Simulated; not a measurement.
C7H5MoNO2S⁻, that is MoCp(CO)2(NS) with one electron more. Charge -1, multiplicity 2. Geometry PBE-D4/def2-SVP, that of the neutral singlet; atoms count from 1.

```xyz
17

Mo    0.562   -0.324   -0.305
C    -0.497    1.727    0.298
C    -0.178    1.005    1.495
C    -0.951   -0.202    1.514
C    -1.760   -0.218    0.323
C    -1.476    0.961   -0.422
H    -0.086    2.697   -0.006
H     0.538    1.321    2.263
H    -0.958   -0.957    2.309
H    -2.470   -1.005    0.040
H    -1.926    1.239   -1.383
C     0.884   -0.129   -2.252
O     1.051    0.029   -3.395
C     0.566   -2.294   -0.514
O     0.537   -3.457   -0.594
N     2.335   -0.268    0.087
S     3.828   -0.127    0.542
```

In the def2 sets Mo takes a core potential; there is no spin–orbit coupling. Single mean-field runs in def2-TZVP are fitted with def2-universal-jkfit. The highest occupied level of the charge -1 doublet lies above zero (up to 0.37 eV). Its loss leaves the charge 0 singlet, which lies 1.14 eV higher (vertical, at PBE0-D4/def2-TZVP), but this difference is unsure: the singlet is doubtful (at the level of its geometry, restricted singlet, unstable towards broken spin symmetry at other levels and untested here).

Question: Estimate the Mulliken populations from the PBE0/def2-TZVP orbitals of the program.

Answer: 
```
atom  charge (e)  spin (α − β)  d electrons
 Mo1        0.58          0.03         4.55
  C2       -0.23         -0.01            –
  C3       -0.19          0.03            –
  C4       -0.22         -0.01            –
  C5       -0.20          0.00            –
  C6       -0.18          0.00            –
  H7        0.11          0.00            –
  H8        0.12          0.00            –
  H9        0.11          0.00            –
 H10        0.11          0.00            –
 H11        0.11          0.00            –
 C12        0.00          0.08            –
 O13       -0.22          0.04            –
 C14        0.01          0.09            –
 O15       -0.22          0.04            –
 N16       -0.38          0.44            –
 S17       -0.32          0.28            –
```
Mulliken values and Mayer orders depend strongly on the basis.

Question: Where does the spin sit?

Answer: Summed by element: Mo 0.03, C 0.18, H 0.00, O 0.08, N 0.44, S 0.28, of 1 unpaired in all. Largest on single atoms: N16 0.44, S17 0.28, C14 0.09.

Question: And the Mayer bond orders between bonded heavy atoms (over 0.3)?

Answer: Mo1–C4 0.31 (2.37 Å); Mo1–C12 1.28 (1.98 Å); Mo1–C14 1.29 (1.98 Å); Mo1–N16 1.33 (1.82 Å); C2–C3 1.33 (1.43 Å); C2–C6 1.27 (1.44 Å); C3–C4 1.34 (1.43 Å); C4–C5 1.25 (1.44 Å); C5–C6 1.36 (1.42 Å); C12–O13 2.09 (1.17 Å); C14–O15 2.08 (1.17 Å); N16–S17 1.46 (1.57 Å). Values over 0.3 also appear between atoms too far apart for a bond (Mo1–S17 0.41 at 3.38 Å); they arise where an orbital or an unpaired electron spreads over both atoms.
